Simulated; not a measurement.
```yaml
crystal:
  periodic: [true, true, true]
  atoms:
    - {symbol: O, position_ang: [-1.332125, 1.682175, 1.366549]}
    - {symbol: Si, position_ang: [-0.847987, 0.148833, 1.063147]}
    - {symbol: N, position_ang: [-0.383238, -0.117769, -0.620791]}
    - {symbol: Si, position_ang: [1.129641, -0.653615, -1.206652]}
    - {symbol: F, position_ang: [1.244081, -2.236602, -1.280650]}
    - {symbol: H, position_ang: [-0.584360, 2.391632, 1.217002]}
    - {symbol: H, position_ang: [0.355520, -0.238813, 1.886749]}
    - {symbol: H, position_ang: [-2.068636, -0.646187, 1.429815]}
    - {symbol: H, position_ang: [-1.101034, -0.039800, -1.233814]}
    - {symbol: H, position_ang: [1.343211, -0.142455, -2.521530]}
    - {symbol: H, position_ang: [2.192051, -0.244055, -0.229145]}
basis:
  gaussian: {orbitals: def2-mTZVPP}
total_charge: -1
magnetization: {spin_polarized: true, initial_magnetization: 1}
hamiltonian: {xc: {name: r2SCAN}}
scf: {lower_state_search: off}
output: {forces: true}
```

```sh
$ dft run in.yaml --threads 4 --pin off --events-out ev --progress --plain --max-ram 10444MiB
```

It prints (some lines left out):

```
Error: YAML parse error: error: line 2 column 3: crystal: missing field `lattice` (a structure is typed as `lattice` and `atoms`, a molecule's as `atoms` in Å alone, or read from a run's directory, `checkpoint`)
 --> <input>:2:3
1 | crystal:
2 |   periodic: [true, true, true]
3 |   atoms:
4 |     - {symbol: O, position_ang: [-1.332125, 1.682175, 1.366549]}
```

(1) What is wrong with this run?

## Answers

(1) The molecule is marked periodic without a cell. The program refused the input.
